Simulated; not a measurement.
Reaction (ligand exchange at a B–O bond): `OBC[SiH3]` + H₂S → `[SiH3]CBS` + H₂O

Gas-phase electronic energies from the program, PBE0-D4/def2-TZVP geometries. CCSD(T)/CBS adds triple-zeta CCSD(T) − MP2 to the extrapolated MP2 energy (def2 sets, frozen cores). This one scheme is used for every species. DFT in def2-TZVPP. One conformer a species, not always the lowest.

| level | ΔE (eV) |
| --- | --- |
| BLYP | 0.58 |
| HF/def2-SVP | 0.79 |

**Question.** What does CCSD(T)/CBS give? (An estimate is asked.)

**Answer.** Computed: +0.45 eV. The listed levels differ from it by 0.13, 0.34 eV.

Largest T1 diagnostic among the species: 0.013.

Leaving LDA and LC-ωPBE aside and taking each functional with its dispersion term where it has one, the values, not all of them listed here, spread over 0.21 eV, from revPBE-D4 to CAM-B3LYP-D4. The D4 term adds −0.07 eV with B3LYP and −0.04 eV with PBE0; it sums over pairs of atoms, weighted by their polarisabilities, and B3LYP, whose exchange is more repulsive, gets the larger term.

B3LYP here is the variant with VWN-RPA as its local correlation; programs differ in this.

CCSD(T)/CBS has its own doubt, a few kJ/mol and more with outer-core shells, so smaller differences from it don't rank the levels.

Wall times of runs on species here (3 to 11 atoms): revPBE-D4/def2-TZVPP single point (4 runs), 0.15 to 3.4 s each; CCSD(T)/def2-TZVPP single point (4 runs), 0.3 s to 7.6 min each. They ran on 2 threads of Arm Neoverse V1 or Intel Xeon Platinum 8259CL (where recorded). Some hosts were shared with other jobs. The program was a development build.
